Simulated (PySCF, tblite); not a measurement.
Isomers of [C9H14P]+ (charge +1), one GFN2-xTB conformer each. Single-point energies are computed at PBE0/pcSseg-1 (PySCF, gas phase, no added dispersion term), electronic only.

```json
{"SMILES": "C1=CC[PH+](C2=CCCC2)C1", "GFN2-xTB relative energy (kJ/mol)": "71.2"}
{"SMILES": "C=C[C@@H]1C[P@@H+](C=C)[C@@H]1C=C", "GFN2-xTB relative energy (kJ/mol)": "300.0"}
{"SMILES": "C1=C[P@@H+](C2=CCCC2)CC1", "GFN2-xTB relative energy (kJ/mol)": "67.0"}
{"SMILES": "C#C[P@@+](C=C)(CC)C1CC1", "GFN2-xTB relative energy (kJ/mol)": "318.1"}
{"SMILES": "C#C[P@H+](CC=C)C1CCC1", "GFN2-xTB relative energy (kJ/mol)": "309.9"}
{"SMILES": "C=CC1=C(C=C)[P@H+](C)CC1", "GFN2-xTB relative energy (kJ/mol)": "144.0"}
{"SMILES": "C=C(C)[P@H+]1C=C[C@@H](C)C=C1", "GFN2-xTB relative energy (kJ/mol)": "163.7"}
{"SMILES": "C[PH+](C)Cc1ccccc1", "GFN2-xTB relative energy (kJ/mol)": "0.0"}
```

Conformers: `[CH:1]1=[CH:2][CH2:3][PH+:4]([C:5]2=[CH:6][CH2:7][CH2:8][CH2:9]2)[CH2:10]1` (charge +1) with C3–P4–C5–C6 128°, C1–C2–C3–P4 10°, C2–C3–P4–C5 106°, C5–C6–C7–C8 -11°, C6–C7–C8–C9 17°; `[CH2:1]=[CH:2][C@@H:3]1[CH2:4][P@@H+:5]([CH:6]=[CH2:7])[C@@H:8]1[CH:9]=[CH2:10]` (charge +1) with C1–C2–C3–C4 -128°, C4–P5–C6–C7 -131°, P5–C8–C9–C10 20°, C2–C3–C4–P5 -95°, C3–C4–P5–C6 -138°, C4–P5–C8–C9 141°, C2–C3–C8–P5 95°; `[CH:1]1=[CH:2][P@@H+:3]([C:4]2=[CH:5][CH2:6][CH2:7][CH2:8]2)[CH2:9][CH2:10]1` (charge +1) with C2–P3–C4–C5 -130°, C1–C2–P3–C4 -128°, C4–C5–C6–C7 -10°, C5–C6–C7–C8 15°, C6–C7–C8–C4 -15°; `[CH:1]#[C:2][P@@+:3]([CH:4]=[CH2:5])([CH2:6][CH3:7])[CH:8]1[CH2:9][CH2:10]1` (charge +1) with C2–P3–C4–C5 -8°, C2–P3–C6–C7 62°, C2–P3–C8–C9 93°; `[CH:1]#[C:2][P@H+:3]([CH2:4][CH:5]=[CH2:6])[CH:7]1[CH2:8][CH2:9][CH2:10]1` (charge +1) with C2–P3–C4–C5 -63°, P3–C4–C5–C6 -111°, C2–P3–C7–C8 -164°, P3–C7–C8–C9 103°, C7–C8–C9–C10 11°, C8–C9–C10–C7 -11°, P3–C7–C10–C9 -103°; `[CH2:1]=[CH:2][C:3]1=[C:4]([CH:5]=[CH2:6])[P@H+:7]([CH3:8])[CH2:9][CH2:10]1` (charge +1) with C1–C2–C3–C4 174°, C3–C4–C5–C6 178°, C3–C4–P7–C8 108°, C4–P7–C9–C10 17°, P7–C9–C10–C3 -19°, C2–C3–C10–C9 -168°; `[CH2:1]=[C:2]([CH3:3])[P@H+:4]1[CH:5]=[CH:6][C@@H:7]([CH3:8])[CH:9]=[CH:10]1` (charge +1) with C1–C2–P4–C5 125°; `[CH3:1][PH+:2]([CH3:3])[CH2:4][c:5]1[cH:6][cH:7][cH:8][cH:9][cH:10]1` (charge +1) with C1–P2–C4–C5 177°, P2–C4–C5–C6 104°.

**Question.** What does PBE0/pcSseg-1 give for the same structures?

**Answer.** 
| SMILES | PBE0/pcSseg-1 E (Eh) | PBE0/pcSseg-1 (kJ/mol) | GFN2-xTB (kJ/mol) | point group |
| --- | --- | --- | --- | --- |
| C[PH+](C)Cc1ccccc1 | -691.90473 | 0.0 | 0.0 | C1 |
| C1=C[P@@H+](C2=CCCC2)CC1 | -691.86304 | 109.4 | 67.0 | C1 |
| C1=CC[PH+](C2=CCCC2)C1 | -691.85957 | 118.6 | 71.2 | C1 |
| C=CC1=C(C=C)[P@H+](C)CC1 | -691.84297 | 162.1 | 144.0 | C1 |
| C=C(C)[P@H+]1C=C[C@@H](C)C=C1 | -691.83528 | 182.3 | 163.7 | – |
| C=C[C@@H]1C[P@@H+](C=C)[C@@H]1C=C | -691.77788 | 333.0 | 300.0 | C1 |
| C#C[P@@+](C=C)(CC)C1CC1 | -691.77102 | 351.0 | 318.1 | C1 |
| C#C[P@H+](CC=C)C1CCC1 | -691.75458 | 394.2 | 309.9 | C1 |

Both levels put the same isomer lowest; measured from each level's own lowest isomer, the values differ by up to 84.3 kJ/mol (C#C[P@H+](CC=C)C1CCC1: 309.9 against 394.2). As drawn, the highest has a four-membered ring, which the lowest lacks. Neighbours under 21 kJ/mol apart (C1=C[P@@H+](C2=CCCC2)CC1 and C1=CC[PH+](C2=CCCC2)C1; C=CC1=C(C=C)[P@H+](C)CC1 and C=C(C)[P@H+]1C=C[C@@H](C)C=C1; C=C[C@@H]1C[P@@H+](C=C)[C@@H]1C=C and C#C[P@@+](C=C)(CC)C1CC1) can change places with a better method, another conformer or zero-point energy.

**Question.** Which frontier levels and rotational constants go with these structures?

**Answer.** 
| SMILES | HOMO (eV, PBE0/pcSseg-1) | LUMO (eV) | A, B, C (MHz) |
| --- | --- | --- | --- |
| C[PH+](C)Cc1ccccc1 | -10.81 | -4.14 | 2664, 619.2, 583.3 |
| C1=C[P@@H+](C2=CCCC2)CC1 | -11.45 | -5.04 | 2876, 636.1, 616.3 |
| C1=CC[PH+](C2=CCCC2)C1 | -11.53 | -5.05 | 2560, 695.2, 660.1 |
| C=CC1=C(C=C)[P@H+](C)CC1 | -10.51 | -5.80 | 1572, 942.2, 648.4 |
| C=C(C)[P@H+]1C=C[C@@H](C)C=C1 | -12.14 | -5.23 | 2178, 732.6, 720.4 |
| C=C[C@@H]1C[P@@H+](C=C)[C@@H]1C=C | -11.25 | -5.81 | 1867, 782.2, 616.8 |
| C#C[P@@+](C=C)(CC)C1CC1 | -12.70 | -5.24 | 1158, 1057, 820.2 |
| C#C[P@H+](CC=C)C1CCC1 | -11.70 | -5.08 | 1352, 921.2, 642.0 |

**Question.** What happens when harmonic zero-point energies from GFN2-xTB frequencies are added?

**Answer.** 
```tsv
SMILES	ZPE (kJ/mol)	electronic (kJ/mol)	with ZPE (kJ/mol)
C[PH+](C)Cc1ccccc1	518.7	0.0	0.0
C1=C[P@@H+](C2=CCCC2)CC1	529.0	109.4	119.7
C1=CC[PH+](C2=CCCC2)C1	527.2	118.6	127.1
C=CC1=C(C=C)[P@H+](C)CC1	516.6	162.1	160.0
C=C(C)[P@H+]1C=C[C@@H](C)C=C1	520.2	182.3	183.8
C=C[C@@H]1C[P@@H+](C=C)[C@@H]1C=C	513.4	333.0	327.7
C#C[P@@+](C=C)(CC)C1CC1	516.8	351.0	349.1
C#C[P@H+](CC=C)C1CCC1	517.4	394.2	392.9
```

The zero-point energies span 15.6 kJ/mol. The order is unchanged.

Wall-clock times with 24 atoms in the input, where recorded: PBE0/pcSseg-1 NMR shielding in PySCF (8 runs), 50 s to 2.5 min each. They ran on one thread of Arm Neoverse V1 or Arm Neoverse V2 (where recorded). The times give a sense of scale. Some hosts were shared with other jobs, which can slow a run.
